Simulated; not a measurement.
Computed with an electronic-structure code on PBE0-D4/def2-TZVP structures; ΔE is electronic, products minus reactants. CBS: MP2 limit from def2 TZ/QZ plus the TZ coupled-cluster correction, frozen cores. DFT in def2-TZVPP. B3LYP here is the variant with VWN-RPA as its local correlation; programs differ in this. HSE06 is defined as in plane-wave codes. For Ga outer-core shells are correlated without core-valence functions, which leaves a few kJ/mol of doubt a bond. Scalar relativity is left out up to krypton.

Consider the redistribution: `F[CH]([SiH3])[GaH2]` + `Cl[BH][ZnH]` → `Cl[BH][GaH2]` + `F[CH]([SiH3])[ZnH]`.

| level | ΔE (kcal/mol) | difference from CCSD(T)/CBS |
| --- | --- | --- |
| LDA (SPW92) | -0.7 | -1.0 |
| PBE-D4 | -0.6 | -0.9 |
| revPBE-D4 | -0.6 | -0.9 |
| BLYP-D4 | -0.4 | -0.7 |
| r2SCAN-D4 | -0.6 | -0.9 |
| PBE0-D4 | -0.2 | -0.5 |
| B3LYP-D4 | -0.1 | -0.4 |
| r2SCANh-D4 | -0.5 | -0.8 |
| r2SCAN0-D4 | -0.3 | -0.6 |
| HSE06-D4 | -0.3 | -0.6 |
| BHLYP-D4 | 0.3 | 0.0 |
| CAM-B3LYP-D4 | 0.1 | -0.2 |
| ωB97X-V | 0.1 | -0.2 |
| ωB97M-V | 0.4 | 0.1 |
| B2PLYP | -0.2 | -0.5 |
| revPBE | -0.8 | -1.1 |
| BLYP | -0.7 | -1.0 |
| r2SCAN | -0.7 | -1.0 |
| B3LYP | -0.4 | -0.7 |
| r2SCANh | -0.5 | -0.8 |
| r2SCAN0 | -0.3 | -0.6 |
| BHLYP | 0.0 | -0.3 |
| CAM-B3LYP | -0.1 | -0.4 |
| LC-ωPBE | -0.2 | -0.5 |
| RPA@PBE/def2-TZVPP | 0.2 | -0.1 |
| HF/def2-SVP | 1.0 | 0.7 |
| MP2/def2-SVP | 1.0 | 0.7 |
| CCSD/def2-SVP | 1.0 | 0.7 |
| CCSD(T)/def2-SVP | 1.1 | 0.8 |
| HF/def2-TZVPP | 0.5 | 0.2 |
| MP2/def2-TZVPP | 0.1 | -0.2 |
| SCS-MP2/def2-TZVPP | 0.2 | -0.1 |
| CCSD/def2-TZVPP | 0.1 | -0.2 |
| CCSD(T)/def2-TZVPP | 0.1 | -0.2 |
| HF/def2-QZVPP | 0.5 | 0.2 |
| MP2/def2-QZVPP | 0.2 | -0.1 |
| SCS-MP2/def2-QZVPP | 0.3 | 0.0 |
| HF/CBS(def2) | 0.5 | 0.2 |
| MP2/CBS(def2) | 0.3 | 0.0 |
| CCSD/CBS(def2) | 0.3 | 0.0 |
| CCSD(T)/CBS | 0.3 | 0 |

Largest T1 diagnostic among the species: 0.015.

At CCSD(T), def2-SVP lies +0.8 kcal/mol from the extrapolated value and def2-TZVPP −0.2 kcal/mol. Leaving LDA and LC-ωPBE aside and taking each functional with its dispersion term where it has one, the values spread over 1.1 kcal/mol, from r2SCAN-D4 to ωB97M-V.

CCSD(T)/CBS has its own doubt, a few kJ/mol and more with outer-core shells, so smaller differences from it don't rank the levels.

Wall-clock times of runs on species here (5 to 10 atoms): PBE-D4/def2-TZVPP single point (4 runs), 1.9 to 4.6 s each on 2 to 4 threads; LC-wPBE/def2-TZVPP single point (4 runs), 2 to 4.8 s each on 2 to 4 threads; CAM-B3LYP-D4/def2-TZVPP single point (4 runs), 2.9 to 7 s each on 2 to 4 threads; r2SCANh-D4/def2-TZVPP single point (4 runs), 4.7 to 9.5 s each on 2 to 4 threads; B97M-V/def2-TZVPP single point (4 runs), 8 to 17 s each on 2 to 4 threads; CCSD(T)/def2-TZVPP single point (2 runs), 30 s to 9.5 min each on 2 threads. They ran on Arm Neoverse V1 or Arm Neoverse V2 (where recorded). Some hosts were shared with other jobs. The program was a development build.
